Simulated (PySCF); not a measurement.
Species: C6H8Si.
Atom-mapped SMILES: `[CH:1]#[C:2][SiH:3]1[CH2:4][CH:5]=[CH:6][CH2:7]1`

Geometry (PBE0-D3(BJ)/def2-SVP, Å), atoms numbered from 1 in this order:
```
atom  x, y, z in Å
C1     3.2916   -0.6533   -0.1731
C2     2.1358   -0.4133   -0.4715
Si3    0.3860   -0.0516   -0.9037
C4    -0.8269   -1.2753   -0.1070
C5    -1.6396   -0.3820    0.7936
C6    -1.3784    0.9330    0.8321
C7    -0.2753    1.4963   -0.0257
H8     4.3138   -0.8629    0.0884
H9     0.2889    0.0117   -2.3920
H10   -0.3084   -2.0673    0.4600
H11   -1.4594   -1.7920   -0.8493
H12   -2.4355   -0.8136    1.4112
H13   -1.9561    1.6011    1.4809
H14    0.5000    1.9961    0.5799
H15   -0.6525    2.2572   -0.7306
```

NICS is the negative of the GIAO shielding at a point without a nucleus: at the ring centre (0) and 1 Å above and below it (1); zz is the component along the ring normal. Level: GIAO PBE/pcSseg-1 (PySCF, non-relativistic, gas phase) on the PBE0-D3(BJ)/def2-SVP geometry, one conformer.

Ring bond lengths (Å): Si3–C4 1.898, C4–C5 1.507, C5–C6 1.341, C6–C7 1.507, C7–Si3 1.898.

Give the NICS values of each ring in ppm.

```tsv
ring	type	NICS(0)	NICS(1), two faces	NICS(1)zz, two faces	rms pucker (Å)	centre to ring atoms, mean (Å)
Si3–C4–C5–C6–C7	5-membered ring with Si; formal bonds 1 double, 4 single	-2.2	-3.1 / -2.7	-2.8 / -1.6	0.00	1.38
```

What do they say, and how far can they be read as aromaticity?

- Si3–C4–C5–C6–C7: mean NICS(1)zz -2.2 ppm, near zero. Si3, C4, C7 have four or more neighbours; no verdict on aromaticity is drawn.

What are the shieldings of the ring atoms and their hydrogens in the same run (means over atoms taken as equivalent)?

```
   atoms                  environment  σ isotropic (ppm)  principal values of the symmetric part, first atom (ppm)
     Si3                  SiH silicon              366.3                                       315.9, 368.3, 414.8
 C4 (×2)  sp3 carbon bound to silicon              158.5                                       146.3, 149.5, 179.7
 C5 (×2)             alkene CH carbon               41.2                                        -63.3, 55.9, 131.1
      H9                Si–H hydrogen              26.42                                          23.3, 24.4, 31.6
H10 (×2)           methylene hydrogen              29.34                                          25.4, 27.5, 35.1
H11 (×2)           methylene hydrogen              29.35                                          25.2, 27.0, 35.8
H12 (×2)             vinylic hydrogen              25.17                                          23.0, 25.6, 26.9
```

How do the values depend on the level or the medium?

| level | NICS(0), Si3–C4–C5–C6–C7 | mean NICS(1)zz, Si3–C4–C5–C6–C7 |
| --- | --- | --- |
| PBE/pcSseg-1, gas | -2.2 | -2.2 |
| PBE0/pcSseg-1, gas | -2.3 | -2.2 |

The geometry is the same throughout.

On Arm Neoverse V2, one thread (shared host), this took 27 s and 0.67 GiB of memory at its peak. This is the whole shielding run at PBE/pcSseg-1, SCF included.
